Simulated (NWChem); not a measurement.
System: AlH5SO3; SMILES of its parts S.[OH][Al]([OH])[OH]

```xyz
10

Al    -0.1196    -0.5736    -0.0291
O      1.1965    -0.7224     1.0895
H      1.0213    -1.1041     1.9640
O     -1.6419    -1.2311     0.4477
H     -2.3732    -1.2913    -0.1855
O      0.3573    -0.4268    -1.7167
H      0.9545    -1.0841    -2.1093
S     -0.1559     1.9993    -0.1074
H      0.9932     1.8269     0.6103
H      0.4198     1.4603    -1.2497
```
Atoms are numbered in this order, from 1.

Program: NWChem. The geometry was optimised at PBE-D3(BJ)/def2-SVP. B3LYP is NWChem's, with the RPA form of VWN correlation. Atomic charges in e: unrestrained fits to the electrostatic potential beside Mulliken populations; buried atoms are poorly determined by the fit.

Estimate the computed values for B3LYP/def2-SVP. Quantities: ESP Al1; Mulliken Al1; ESP O2; Mulliken O2; ESP O4; Mulliken O4; ESP O6; Mulliken O6; ESP S8; Mulliken S8; relative RMS misfit of the potential (%).

ESP Al1: 1.13
Mulliken Al1: 0.75
ESP O2: -0.85
Mulliken O2: -0.49
ESP O4: -0.84
Mulliken O4: -0.47
ESP O6: -0.82
Mulliken O6: -0.51
ESP S8: -0.22
Mulliken S8: -0.11
relative RMS misfit of the potential (%): 23
